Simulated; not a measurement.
Results of a calculation; reference values are marked as such.
All-electron atom: the chromium ion Cr+ in [Ar] 3d5. Code: a radial shooting solver on a logarithmic mesh with Libxc functionals. Model: Dirac Kohn-Sham, LDA (Slater exchange, VWN5 correlation), spin-unpolarised, spherical densities, finite nucleus; open shells fill j = l - 1/2 first; Fermi nuclear charge, rms radius 3.6452 fm.

Unscreened Slater integrals over Kohn-Sham orbitals (hartree). Large and small components are both included. Empty in this configuration: 4s1/2.

integral,value
"F0(3d5/2,3d5/2)",0.66862
"F2(3d5/2,3d5/2)",0.29376
"F4(3d5/2,3d5/2)",0.17994
"F0(3d5/2,3d3/2)",0.67030
"F2(3d5/2,3d3/2)",0.29456
"G2(3d5/2,3d3/2)",0.29441
"G4(3d5/2,3d3/2)",0.18035
"F0(3d5/2,3p3/2)",0.77655
"F2(3d5/2,3p3/2)",0.35082
"G1(3d5/2,3p3/2)",0.43528
"G3(3d5/2,3p3/2)",0.25913
"F0(3d5/2,3p1/2)",0.77958
"G3(3d5/2,3p1/2)",0.25957
"F0(3d5/2,4s1/2)",0.36753
"G2(3d5/2,4s1/2)",0.063560
"F0(3d3/2,3d3/2)",0.67200
"F2(3d3/2,3d3/2)",0.29536
"F0(3d3/2,3p3/2)",0.77886
"F2(3d3/2,3p3/2)",0.35217
"G1(3d3/2,3p3/2)",0.43695
"G3(3d3/2,3p3/2)",0.26016
"F0(3d3/2,3p1/2)",0.78191
"G1(3d3/2,3p1/2)",0.43814
"F0(3d3/2,4s1/2)",0.36782
"G2(3d3/2,4s1/2)",0.063032
"F0(3p3/2,3p3/2)",0.93097
"F2(3p3/2,3p3/2)",0.46328
"F0(3p3/2,3p1/2)",0.93547
"G2(3p3/2,3p1/2)",0.46524
"F0(3p3/2,4s1/2)",0.38418
"G1(3p3/2,4s1/2)",0.023484
"F0(3p1/2,3p1/2)",0.94004
"F0(3p1/2,4s1/2)",0.38450
"G1(3p1/2,4s1/2)",0.023190
"F0(4s1/2,4s1/2)",0.29829

Cost: the run behind this took 0.13 s on one thread of Arm Neoverse N1. The host was shared with other jobs, which can slow a run.
